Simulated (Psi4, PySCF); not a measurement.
C$_{7}$H$_{7}$, charge +1, singlet, geometry from GFN2-xTB (a state made from the parent by changing its charge), atoms displaced at random by about 0.08 Å a coordinate. Base run: B3LYP/STO-3G, gradient run with PySCF.

PySCF was given this input:
```python
from pyscf import gto, scf, dft

mol = gto.Mole()
mol.atom = '''
    C     1.05621356   -0.63811966    0.71016728
    C     1.56719165   -0.29733111   -0.51018059
    C     0.37205246    0.67344587   -0.70454762
    C    -0.89155798   -0.28640591   -1.14061608
    C    -1.30789803   -0.80117538    0.05754701
    C    -0.40408376   -0.12181313    1.12096120
    C    -0.30428579    1.17082375    0.68130197
    H     2.56574815   -0.26108432   -1.09177682
    H     0.42740610    1.38858175   -1.56204052
    H    -1.28451682   -0.50474591   -2.21076612
    H    -1.95972541   -1.74559885    0.17443673
    H    -0.80376570   -0.35692925    2.10016433
    H     0.43404314    1.76641578    1.25067424
    H    -1.11988298    1.73827617    0.63827386
'''
mol.basis = 'sto-3g'
mol.charge = 1
mol.verbose = 4
mol.build()

mf = dft.RKS(mol)
mf.xc = 'b3lyp'
mf.kernel()
g = mf.nuc_grad_method()
grad = g.kernel()
```

Programs used: Psi4, PySCF; a row that names a program was run with it.

The coordinate followed is y of atom 6.

Variants of this job, named by their change:

| change | dE/dx (Eh/bohr) | net force (Eh/bohr) |
|---|---|---|
| base | 0.180663 | 0.000055 |
| code = psi4 | 0.180660 | 0.000032 |
| finite difference step (bohr) = 0.01; conv_tol = 1e-11 | 0.180706 | - |
| grids.level = 0; grid_response = on | 0.182743 | 0.000000 |
| finite difference step (bohr) = 1e-3; conv_tol = 1e-11 | 0.180681 | - |
| finite difference step (bohr) = 1e-4; conv_tol = 1e-11 | 0.180681 | - |
| grids.level = 0; grid_response = off | 0.180141 | 0.001069 |
| conv_tol = 1e-6 | 0.180658 | 0.000055 |
| grids.level = 5; grid_response = off | 0.180664 | 0.000001 |
| grid_response = on | 0.180682 | 0.000000 |
| density fitting = on | 0.180661 | 0.000055 |
| density fitting = on; auxbasis_response = off | 0.180074 | 0.000425 |

The net force is zero for an exact gradient.
